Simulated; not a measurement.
Mulliken charges of `C=[C]([GaH2])[GaH][F]` from PBE/def2-TZVPP (PBE0-D4/def2-TZVP geometry).

```json
{"atom": "C1", "x (Å)": "-0.812", "y (Å)": "0.185", "z (Å)": "1.181", "charge (e)": "-0.151"}
{"atom": "C2", "x (Å)": "-0.044", "y (Å)": "-0.025", "z (Å)": "0.099", "charge (e)": "-0.144"}
{"atom": "Ga3", "x (Å)": "0.982", "y (Å)": "-1.691", "z (Å)": "0.024", "charge (e)": "0.134"}
{"atom": "Ga4", "x (Å)": "-0.070", "y (Å)": "1.378", "z (Å)": "-1.246", "charge (e)": "0.395"}
{"atom": "F5", "x (Å)": "-1.133", "y (Å)": "2.718", "z (Å)": "-0.789", "charge (e)": "-0.363"}
{"atom": "H6", "x (Å)": "-0.874", "y (Å)": "-0.535", "z (Å)": "1.999", "charge (e)": "0.098"}
{"atom": "H7", "x (Å)": "-1.418", "y (Å)": "1.083", "z (Å)": "1.310", "charge (e)": "0.116"}
{"atom": "H8", "x (Å)": "1.906", "y (Å)": "-2.021", "z (Å)": "-1.201", "charge (e)": "-0.033"}
{"atom": "H9", "x (Å)": "0.834", "y (Å)": "-2.671", "z (Å)": "1.244", "charge (e)": "-0.042"}
{"atom": "H10", "x (Å)": "0.630", "y (Å)": "1.579", "z (Å)": "-2.621", "charge (e)": "-0.009"}
```

Q: By hand: the dipole of these point charges (1 e Å = 4.8032 D).

A: Σ q r = (0.290, -0.455, -0.036) e Å, of length 0.541 e Å = 2.60 D.

Q: How does the dipole of the full density compare? (An estimate is asked.)

A: the program gave: (0.141, -0.331, 0.092) e Å, 1.78 D; the point charges give 1.46 times that, at 20° from its direction.

Point charges leave out the atoms' own dipoles, such as those of lone pairs, and Mulliken's split depends on the basis, so the two needn't agree.

Wall times of runs on this molecule (10 atoms): PBE0-D4/def2-TZVPP single point, 6.5 s on 2 threads; PBE0-D4/def2-TZVP relaxation, 23 s on one NVIDIA H100 GPU, with 2 threads; PBE0-D4/def2-TZVP vibrational analysis, 59 s on one NVIDIA H100 GPU, with 2 threads. The processor was AMD EPYC 7R13. The hosts and some GPUs were shared, so the times are rough. The program was a development build.
